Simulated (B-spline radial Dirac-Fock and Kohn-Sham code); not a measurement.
# Compton profile of Rn⁸⁰⁺

System: the Rn⁸⁰⁺ ion, configuration [He] 2s2 2p2.

Level of theory: the impulse approximation on configuration-average Dirac-Fock orbitals; a B-spline atomic structure program. pz is in atomic units of momentum; subshell profiles are per electron, for a selection of subshells; open shells are spread over both j values by their weights.

```
 pz   J total  J 1s1/2   J 2s1/2   J 2p1/2   J 2p3/2
  7   0.09397  0.00807    0.0240    0.0136    0.0156
 10   0.08590  0.00794    0.0203    0.0134    0.0153
 15   0.07004  0.00763    0.0137    0.0127    0.0142
 20   0.05453  0.00723   0.00808    0.0114    0.0122
 30   0.03197  0.00624   0.00220   0.00783   0.00741
 40   0.02011  0.00516  0.000850   0.00460   0.00377
 60  0.009936  0.00323  0.000715   0.00137  0.000841
100  0.003077  0.00115  0.000301  0.000160  5.83e-05
```

Question: What is the peak value J(0), and which subshell contributes most to it?

Answer: J(0) = 0.1028. The 2s1/2 subshell gives the largest part, 55 %.

Mean momentum ⟨p⟩ by subshell (a.u.): 1s1/2 98.6, 2s1/2 36.5, 2p1/2 47.3, 2p3/2 39.8.

Values without a named source are computed, but for edge energies of neutral atoms, which are taken from tables.
